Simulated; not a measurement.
Gas-phase electronic energies from the program, PBE0-D4/def2-TZVP geometries. CCSD(T)/CBS is the MP2 limit (def2-TZVPP, def2-QZVPP) plus CCSD(T) − MP2 in def2-TZVPP, frozen cores. This one scheme is used for every species. Functionals use def2-TZVPP. HSE06 is defined as in plane-wave codes. Scalar relativity is left out up to krypton. Each species was taken in one conformer, which may not be the lowest.

Consider the formal exchange of groups at a C–S bond: `CCSC` + `[ZnH2]` → `C[CH2][ZnH]` + CH₃SH.

(1) Is it downhill or uphill in electronic energy at CCSD(T)/CBS, and by how much? (Best estimate.)

(2) What do these levels give: CAM-B3LYP-D4, ωB97X-V, revPBE, HSE06, CCSD/def2-SVP, MP2/def2-TZVPP? (Best estimate.)

Largest T1 diagnostic among the species: 0.016.

Results:

(1) Computed: Downhill: ΔE = -11.2 kJ/mol.

(2) Computed: CAM-B3LYP-D4 -7.2, ωB97X-V -5.7, revPBE -16.6, HSE06 -10.9, CCSD/def2-SVP -18.0, MP2/def2-TZVPP -12.7 kJ/mol.

Leaving LDA and LC-ωPBE aside and taking each functional with its dispersion term where it has one, the values, not all of them listed here, spread over 13.7 kJ/mol, from B2PLYP to B97M-V. LDA lies +6.6 kJ/mol from PBE without D4. The D4 term adds +7.0 kJ/mol with B3LYP and +3.9 kJ/mol with PBE0; it sums over pairs of atoms, weighted by their polarisabilities, and B3LYP, whose exchange is more repulsive, gets the larger term.

B3LYP here is the variant with VWN-RPA as its local correlation; programs differ in this.

Wall-clock times of runs on species here (3 to 12 atoms): CCSD(T)/def2-SVP single point (2 runs), 0.2 to 2.4 s each on 4 threads; PBE0-D4/def2-TZVP vibrational analysis (4 runs), 7.5 s to 2.1 min each on 2 to 4 threads. They ran on various Arm Neoverse and Intel Xeon processors (where recorded). Some hosts were shared with other jobs. The program was a development build.
